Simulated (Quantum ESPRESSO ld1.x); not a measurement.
All-electron atom: the francium ion Fr4+ in [Hg] 6p3 (the NIST ground configuration). All-electron calculation, non-relativistic Kohn-Sham, PBE, spin-unpolarised, spherical densities, point nucleus; relativity is left out, which matters for an element this heavy. Program: ld1.x of Quantum ESPRESSO 7.5.

Normalised radial functions P(r) = r R(r), r in bohr:

r,4f,5s,5p
0.0005769,0.0000,0.0349,0.0005
0.0009029,0.0000,0.0530,0.0012
0.001402,0.0000,0.0787,0.0029
0.002194,0.0000,0.1147,0.0069
0.003407,0.0000,0.1589,0.0157
0.005333,0.0000,0.2056,0.0354
0.00828,0.0001,0.2320,0.0747
0.01296,0.0006,0.1962,0.1479
0.02012,0.0029,0.0475,0.2542
0.0315,0.0139,-0.2121,0.3486
0.0489,0.0576,-0.3758,0.2829
0.07654,0.2077,-0.0916,-0.0954
0.1188,0.5824,0.4725,-0.4898
0.186,1.2125,0.2108,-0.1059
0.2888,1.6621,-0.7195,0.6927
0.4521,1.3736,-0.0663,0.0899
0.7019,0.6171,1.2605,-1.1663
1.099,0.1214,0.8935,-0.9592
1.706,0.0081,0.1675,-0.2296
2.67,0.0001,0.0065,-0.0133
4.146,0.0000,0.0000,-0.0001
6.489,0.0000,0.0000,0.0000

4f: eigenvalue -312.67 eV, 0 radial nodes, <r> = 0.390 bohr, 90 % of the charge inside 0.607 bohr. 5s: eigenvalue -216.36 eV, 4 radial nodes at r = 0.0221, 0.0821, 0.204, 0.461 bohr, <r> = 0.839 bohr, 90 % of the charge inside 1.19 bohr. 5p: eigenvalue -174.41 eV, 3 radial nodes at r = 0.0701, 0.196, 0.465 bohr, <r> = 0.884 bohr, 90 % of the charge inside 1.26 bohr.

Time and hardware: the calculation behind this needed 0.94 s of wall time on one thread (processor not recorded).
